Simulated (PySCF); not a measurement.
Here is a job for PySCF.
```python
from pyscf import gto, scf, dft

mol = gto.Mole()
mol.atom = '''
    C    -1.462276   -1.385676   -0.241229
    Ge    0.023470   -0.181358    0.511144
    C     1.791753   -0.923851   -0.227615
    Cl   -0.227278    1.623771   -0.662841
    H    -2.441708   -0.973166   -0.024113
    H    -1.387759   -2.382265    0.179661
    H    -1.317974   -1.427427   -1.316897
    H     1.659925   -1.039164   -1.299545
    H     2.608376   -0.236180   -0.035796
    H     2.014982   -1.885293    0.221440
'''
mol.basis = '3-21g'
mol.charge = 1
mol.spin = 2
mol.verbose = 3
mol.build()

mf = dft.UKS(mol)
mf.xc = 'm062x'
mf.kernel()
```

Task: What does this run give for the total energy, <S^2>?

Result: 
```
Property              Value
------------  -------------
total energy  -2603.9800 Eh
<S^2>                 2.010
```

These values belong to the state on which the SCF converged, which isn't shown to be the lowest.
